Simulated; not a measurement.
Species: Am XXXV. Configuration: [Kr] 4d10 4f14 5s1 (the NIST ground configuration). Method: non-relativistic Kohn-Sham, r2SCAN, spin-polarised, spherical densities, point nucleus; open shells are filled with parallel spins first (spin-orbit coupling, left out, can overturn this in heavy ions); meta-GGA in the generalised Kohn-Sham scheme; relativity is left out, which matters for an element this heavy; computed with a radial shooting solver on a logarithmic mesh with Libxc functionals.

Local quantities along the radius. ELF = 1/(1 + alpha^2) is the electron localisation function; alpha = (tau - tau_W)/tau_unif compares the Pauli kinetic energy density with that of the uniform gas (summed over spins).

r (bohr)    ELF    alpha
0.000784  0.999  0.02451
0.001013  0.999  0.02598
0.001319  0.999  0.02810
0.001717  0.999  0.03111
0.002218  0.999  0.03538
0.002888  0.998  0.04204
0.003731  0.997  0.05223
0.004858  0.995  0.06981
0.006275  0.990   0.1004
0.008171  0.975   0.1617
0.01064   0.921   0.2925
0.01374   0.758   0.5658
0.0179    0.467    1.068
0.02312   0.333    1.417
0.0301    0.451    1.103
0.03889   0.659   0.7198
0.05063   0.694   0.6636
0.06593   0.501   0.9979
0.08517   0.387    1.259
0.1109    0.583   0.8455
0.1433    0.660   0.7177
0.1865    0.395    1.237
0.241     0.426    1.162
0.3138    0.710   0.6386
0.4086    0.689   0.6726
0.5278    0.351    1.359
0.6872    0.131    2.572
0.8877    0.211    1.933
1.156     0.220    1.883
1.493     0.038    5.010

On this mesh the ELF has minima near r = 0.023, 0.085, 0.21, 0.69 bohr, which separate the shells, and maxima near 0.045 (0.71), 0.13 (0.66), 0.36 (0.74), 1.0 (0.25).

Time and hardware: the calculation behind this took 0.33 s of wall time on one thread of Arm Neoverse N1. The host was shared, so the time is rough.
